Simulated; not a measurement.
Mulliken charges of `BCBS` from PBE/def2-TZVPP (PBE0-D4/def2-TZVP geometry).

```json
{"atom": "B1", "x (Å)": "-0.769", "y (Å)": "1.248", "z (Å)": "-0.113", "charge (e)": "-0.100"}
{"atom": "C2", "x (Å)": "-0.368", "y (Å)": "-0.033", "z (Å)": "0.662", "charge (e)": "-0.155"}
{"atom": "B3", "x (Å)": "1.019", "y (Å)": "-0.435", "z (Å)": "0.059", "charge (e)": "0.002"}
{"atom": "S4", "x (Å)": "1.267", "y (Å)": "-1.728", "z (Å)": "-1.136", "charge (e)": "-0.136"}
{"atom": "H5", "x (Å)": "-1.615", "y (Å)": "1.216", "z (Å)": "-0.960", "charge (e)": "0.022"}
{"atom": "H6", "x (Å)": "-0.201", "y (Å)": "2.281", "z (Å)": "0.094", "charge (e)": "0.026"}
{"atom": "H7", "x (Å)": "-0.162", "y (Å)": "0.238", "z (Å)": "1.706", "charge (e)": "0.119"}
{"atom": "H8", "x (Å)": "-1.104", "y (Å)": "-0.836", "z (Å)": "0.596", "charge (e)": "0.087"}
{"atom": "H9", "x (Å)": "2.020", "y (Å)": "0.153", "z (Å)": "0.343", "charge (e)": "0.032"}
{"atom": "H10", "x (Å)": "-0.004", "y (Å)": "-2.155", "z (Å)": "-1.249", "charge (e)": "0.105"}
```

By hand: the dipole of these point charges (1 e Å = 4.8032 D).

Σ q r = (-0.128, -0.065, 0.179) e Å, of length 0.229 e Å = 1.10 D.

How does the dipole of the full density compare? (Estimate.)

The program gave: (-0.183, -0.152, 0.116) e Å, 1.27 D; the point charges give 0.87 times that, at 27° from its direction.

Point charges leave out the atoms' own dipoles, such as those of lone pairs, and Mulliken's split depends on the basis, so the two needn't agree.

Wall-clock times of runs on this molecule (10 atoms): PBE0-D4/def2-TZVPP single point, 9.6 s; PBE0-D4/def2-TZVP relaxation, 5.3 min; PBE0-D4/def2-TZVP vibrational analysis, 5.5 min. They ran on 2 threads of Intel Xeon at 2.5 GHz. The hosts were shared, so the times are rough. The program was a development build.
